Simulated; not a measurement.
Computed order of ionisation of oganesson. At each step one electron was removed from each of the four highest sub-shells of the ion before, moves of one valence electron (up to charge 6) and the configuration listed by NIST were tried, and the lowest configuration was kept. Method: scalar-relativistic Kohn-Sham, BLYP, spin-polarised, spherical densities, finite nucleus; Fermi nuclear charge, rms radius of each element as measured or else 0.836 A^(1/3) + 0.57 fm; computed with a radial shooting solver on a logarithmic mesh with Libxc functionals. Open shells are filled with parallel spins first.

| species | lowest configuration found | margin to the next tried (eV) | IE (eV) |
|---|---|---|---|
| Og | [Rn] 5f14 6d10 7s2 7p6 | - | 10.546 |
| Og+ | [Rn] 5f14 6d10 7s2 7p5 | 21.721 | 18.212 |
| Og2+ | [Rn] 5f14 6d10 7s2 7p4 | 22.692 | 26.458 |
| Og3+ | [Rn] 5f14 6d10 7s2 7p3 | 23.738 | 37.124 |
| Og4+ | [Rn] 5f14 6d10 7s2 7p2 | 22.903 | 46.538 |
| Og5+ | [Rn] 5f14 6d10 7s2 7p1 | 24.403 | 56.239 |
| Og6+ | [Rn] 5f14 6d10 7s2 | 26.071 | 94.108 |
| Og7+ | [Rn] 5f14 6d10 7s1 | 12.757 | 108.02 |
| Og8+ | [Rn] 5f14 6d10 | 13.333 | 136.79 |
| Og9+ | [Rn] 5f14 6d9 | 79.436 | 154.08 |
| Og10+ | [Rn] 5f14 6d8 | 80.785 | 171.73 |
| Og11+ | [Rn] 5f14 6d7 | 82.170 | 189.72 |
| Og12+ | [Rn] 5f14 6d6 | 83.579 | 208.06 |
| Og13+ | [Rn] 5f14 6d5 | 84.973 | 231.76 |

Open shells are spherical and high-spin; term and fine-structure splittings are not resolved. Spin-orbit splitting is averaged out at the scalar-relativistic level.

Time and hardware: 15 timed runs behind this needed 0.27 to 2.7 s of wall time each (median 0.29 s), on one thread (processor not recorded).
